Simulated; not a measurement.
Species: neutral bromine. Configuration: [Ar] 3d10 4s2 4p5 (the NIST ground configuration). Method: scalar-relativistic Kohn-Sham, PBE, spin-polarised, spherical densities, finite nucleus; open shells are filled with parallel spins first; Fermi nuclear charge, rms radius 4.1629 fm; computed with a radial shooting solver on a logarithmic mesh with Libxc functionals.

Unscreened Slater integrals over Kohn-Sham orbitals (eV). They are taken over the spin-up orbitals.

integral     value
F0(4p,4p)   11.789
F2(4p,4p)   6.0509
F0(4p,4s)   12.992
G1(4p,4s)   8.4229
F0(4p,3d)   15.585
F2(4p,3d)   2.9909
G1(4p,3d)  0.98235
G3(4p,3d)  0.89508
F0(4s,4s)   14.663
F0(4s,3d)   18.810
G2(4s,3d)   1.5703
F0(3d,3d)   42.310
F2(3d,3d)   20.207
F4(3d,3d)   12.702

Derived for the open shells (J is the average intra-shell exchange parameter used in DFT+U). 4p: J = F2/5 = 1.210 eV.

Run time: the calculation behind this took 0.16 s (wall time) on one thread (processor not recorded).
